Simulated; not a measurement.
The numbers below are computed, except where a source is named.
Correlation energies from several functionals, in hartree. Species: No [Rn] 5f14 7s2; Cl6+ [Ne] 3s1; Ac+ [Rn] 7s2. Level of theory: non-relativistic Kohn-Sham, exchange-only LDA, spin-polarised, spherical densities, point nucleus (a radial shooting solver on a logarithmic mesh with Libxc functionals). Every spin shell is full or empty, so the densities are truly spherical. Functionals are evaluated on that one density, not self-consistently.

functional	No	Cl6+	Ac+
PW92	-10.970	-0.98500	-9.2501
VWN5	-11.012	-0.98997	-9.2863
Chachiyo	-10.859	-0.96996	-9.1530
PBEsol	-7.3586	-0.49561	-6.1094
LYP	-5.6494	-0.48107	-4.7846
P86	-7.4012	-0.48358	-6.1468
PW91	-7.0680	-0.47047	-5.8568
AM05	-10.390	-0.89007	-8.7274
OP (B88)	-5.5637	-0.46663	-4.6892
revTPSS	-6.6570	-0.42700	-5.5052
r2SCAN	-6.6944	-0.42068	-5.5306
Tao-Mo	-6.4918	-0.37942	-5.3425

Timing: 3 timed runs behind this took 0.11 to 0.38 s of wall time each, on one thread (processor not recorded).
